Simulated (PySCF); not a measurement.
**Ga(SeMe2)F3: computed shieldings and shifts**

Ga(SeMe2)F3, C2H6F3GaSe, point group C1.

Cartesian coordinates in Å; atom numbers follow the order of the lines, from 1:
```xyz
13

Ga    0.631    0.880   -1.594
Se    0.452    0.655    0.907
C     0.940   -1.227    0.899
C    -1.476    0.447    0.768
H     0.497   -1.685    0.005
H     0.589   -1.693    1.827
H     2.036   -1.270    0.844
H    -1.683   -0.239   -0.064
H    -1.871    0.073    1.721
H    -1.881    1.442    0.543
F     2.338    0.926   -1.984
F    -0.359    2.297   -1.897
F    -0.181   -0.657   -1.953
```

GIAO calculations in PySCF on the PBE0-D3(BJ)/def2-SVP structure: isolated species, non-relativistic, equivalent atoms averaged; basis pcSseg-1 (pcSseg-2 on Ga).

(1) Give the isotropic shieldings (ppm) with B3LYP, PBE, PBE0.

(2) And the chemical shifts, against references computed in the same way?

(3) Which part of the shielding of Se2 depends on the functional?

(4) What couplings does PBE/pcJ-1 (pcSseg-1 on Ga, pcSseg-1 on Se) (spin–dipole term only in couplings to heteroatoms) give?

Results:

(1) 
```csv
atoms,environment,B3LYP,PBE,PBE0
Se2,"selenium bonded to 2 C, Ga",1736,1703,1811
Ga1,"Ga bonded to 3 F, Se",1603,1552,1623
F11/F12/F13,fluorine bonded to Ga,371.1,350.7,377.8
C3/C4,"carbon bonded to Se, 3 H",159.9,160.3,166.5
H5/H6/H7/H8/H9/H10,hydrogen on a carbon bonded to Se,28.94,28.77,28.83
HOMO–LUMO gap (eV),–,7.34,5.58,7.82
```

(2) 
| atoms | nucleus, reference | B3LYP | PBE | PBE0 |
| --- | --- | --- | --- | --- |
| Se2 | ⁷⁷Se, Me2Se | -55 | -34 | -42 |
| Ga1 | ⁷¹Ga, [Ga(H2O)6]3+ | 196 | 195 | 194 |
| F11/F12/F13 | ¹⁹F, CFCl3 | -199.1 | -206.0 | -200.6 |
| C3/C4 | ¹³C, TMS | 19.3 | 19.7 | 18.0 |
| H5/H6/H7/H8/H9/H10 | ¹H, TMS | 2.44 | 2.43 | 2.44 |

(3) Diamagnetic: B3LYP 3001, PBE 3001, PBE0 3001 ppm; paramagnetic: B3LYP -1266, PBE -1298, PBE0 -1190 ppm. The diamagnetic part, set mainly by inner electrons, hardly moves; the paramagnetic part goes with low-lying magnetically allowed excitations and carries the spread.

(4) ¹J(C3,H5) = 141.9, ²J(F11,F12) = -133.1, ²J(H5,H6) = -9.7, ³J(C3,H8) = 3.8 Hz (averaged over equivalent pairs; isotopes ¹³C, ¹H, ¹⁹F).

Relativistic effects, spin–orbit coupling among them, are left out; they matter for Ga, Se and for the light atoms bonded to it. The averaged F atoms aren't alike in the static structure (σ from 363 to 386 ppm); the average presumes fast exchange among these sites. Unscaled 19F shifts against computed CFCl3 carry errors that often reach 10 to 50 ppm.

Time and hardware: 4 timed runs behind this (inputs of 13 atoms) took 33 to 51 s of wall time each, on one thread of Arm Neoverse V2. Of these: B3LYP/pcSseg-1 Ga:pcSseg-2 NMR shielding, 33 s; PBE/pcSseg-1 Ga:pcSseg-2 NMR shielding, 40 s; PBE0/pcSseg-1 Ga:pcSseg-2 NMR shielding, 41 s. Each time covers all that its run computed. The hosts were shared, so the times are rough.
